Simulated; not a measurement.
Reactions of Al$_{2}$H$_{4}$O (`[AlH2][O][AlH2]`).

Computed with an electronic-structure code on PBE0-D4/def2-TZVP structures; ΔE is electronic, products minus reactants. CBS: MP2 limit from def2 TZ/QZ plus the TZ coupled-cluster correction, frozen cores. This one scheme is used for every species. DFT in def2-TZVPP. One conformer a species, not always the lowest. Close contacts that the SMILES don't draw, and that count in the energies: Al···F 1.99 Å in `[F][Al]([F])[S][AlH2]`.

| reaction | CCSD(T)/CBS(def2) (eV) |
| --- | --- |
| `[AlH2][O][AlH2]` + `NC(O)=S` → `NC(=S)[O][AlH2]` + `[OH][AlH2]` | 0.55 |
| `[AlH2][O][AlH2]` + `C[SiH](N)Cl` → `C[SiH](Cl)[NH][AlH2]` + `[OH][AlH2]` | 0.57 |
| `[AlH2][O][AlH2]` + `[SiH3]BO[SiH3]` → `[AlH2][B]([SiH3])O[SiH3]` + `[OH][AlH2]` | 2.04 |
| `[AlH2][O][AlH2]` + `C=C=C=N` → `C=C=C=[N][AlH2]` + `[OH][AlH2]` | ? |
| `[AlH2][O][AlH2]` + H–F → `[F][AlH2]` + `[OH][AlH2]` | -0.26 |
| `[AlH2][O][AlH2]` + `C=CCO` → `C=CC[O][AlH2]` + `[OH][AlH2]` | 0.27 |
| `[AlH2][O][AlH2]` + `BO[SiH3]` → `[AlH2][BH]O[SiH3]` + `[OH][AlH2]` | ? |
| `[AlH2][O][AlH2]` + `O[Si](O)(O)O` → `O[Si](O)(O)[O][AlH2]` + `[OH][AlH2]` | 0.00 |
| `[AlH2][O][AlH2]` + `CN1C[SiH2]1` → `[AlH2][N]1C[SiH2]1` + `C[O][AlH2]` | ? |
| `[AlH2][O][AlH2]` + `[F][Al]([F])[SH]` → `[F][Al]([F])[S][AlH2]` + `[OH][AlH2]` | 0.14 |

(1) Fill in the missing values. (Estimate.)

Largest T1 diagnostic: 0.017, for `NC(=S)[O][AlH2]`.

## Answers

(1) Computed: `[AlH2][O][AlH2]` + `C=C=C=N` → `C=C=C=[N][AlH2]` + `[OH][AlH2]`: +0.50 eV; `[AlH2][O][AlH2]` + `BO[SiH3]` → `[AlH2][BH]O[SiH3]` + `[OH][AlH2]`: +2.13 eV; `[AlH2][O][AlH2]` + `CN1C[SiH2]1` → `[AlH2][N]1C[SiH2]1` + `C[O][AlH2]`: +0.83 eV.

Wall times of runs on species here (2 to 13 atoms): PBE0-D4/def2-TZVPP single point (23 runs), 0.15 to 7 s each on 2 to 4 threads; PBE0-D4/def2-TZVP vibrational analysis (20 runs), 1.2 s to 6 min each on 2 to 4 threads, plus one NVIDIA H100 GPU for one of the runs. They ran on various AMD EPYC, Arm Neoverse and Intel Xeon processors (where recorded). Some hosts and some GPUs were shared with other jobs. The program was a development build.
